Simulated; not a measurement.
Species: Cf2+. Configuration: [Rn] 5f10. Calculated with a radial shooting solver on a logarithmic mesh with Libxc functionals: scalar-relativistic Kohn-Sham, PBE, spin-polarised, spherical densities, finite nucleus; open shells are filled with parallel spins first (spin-orbit coupling, left out, can overturn this in heavy ions); Fermi nuclear charge, rms radius 5.84 fm (estimated from 0.836 A^(1/3) + 0.57 fm).

Unscreened Slater integrals over Kohn-Sham orbitals (hartree). They are taken over the spin-up orbitals. Empty in this configuration: 7s.

| integral | value |
|---|---|
| F0(5f,5f) | 0.78325 |
| F2(5f,5f) | 0.38375 |
| F4(5f,5f) | 0.24897 |
| F6(5f,5f) | 0.18225 |
| F0(5f,6p) | 0.62101 |
| F2(5f,6p) | 0.27220 |
| G2(5f,6p) | 0.18070 |
| G4(5f,6p) | 0.13238 |
| F0(5f,6s) | 0.72391 |
| G3(5f,6s) | 0.22645 |
| F0(5f,7s) | 0.34417 |
| G3(5f,7s) | 0.021794 |
| F0(6p,6p) | 0.55025 |
| F2(6p,6p) | 0.30026 |
| F0(6p,6s) | 0.60594 |
| G1(6p,6s) | 0.36972 |
| F0(6p,7s) | 0.33192 |
| G1(6p,7s) | 0.037458 |
| F0(6s,6s) | 0.69170 |
| F0(6s,7s) | 0.34088 |
| G0(6s,7s) | 0.014448 |
| F0(7s,7s) | 0.27417 |

Derived for the open shells (J is the average intra-shell exchange parameter used in DFT+U). 5f: F4/F2 = 0.649, F6/F2 = 0.475, J = (286 F2 + 195 F4 + 250 F6)/6435 = 0.03168 hartree.

Run time: the calculation behind this took 0.4 s of wall time on one thread (processor not recorded).
